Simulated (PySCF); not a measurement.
H2Be, charge +1, doublet, geometry from GFN2-xTB (such geometries of metal compounds can be far from the true shape) (a state made from the parent by changing its charge; the spin is typed, not shown lowest).

The PySCF input:
```python
from pyscf import gto, scf, dft

mol = gto.Mole()
mol.atom = '''
    Be    0.00000000    0.00000000    0.00000000
    H     0.00000000    0.00000000    1.36263112
    H    -0.00000000   -0.00000000   -1.36263112
'''
mol.basis = 'def2-sv(p)'
mol.charge = 1
mol.spin = 1
mol.verbose = 4
mol.build()

mf = dft.UKS(mol)
mf.xc = 'm062x'
mf.kernel()
```

Q: Estimate the HOMO energy that PySCF with M062X/def2-SV(P) returns for this input.

A: -18.38 eV

Q: Predict the nuclear repulsion energy from M062X/def2-SV(P).

A: 3.3010 Eh

Q: What total energy does M062X/def2-SV(P) give?

A: -15.435962 Ha

These values belong to the state on which the SCF converged, which isn't shown to be the lowest.
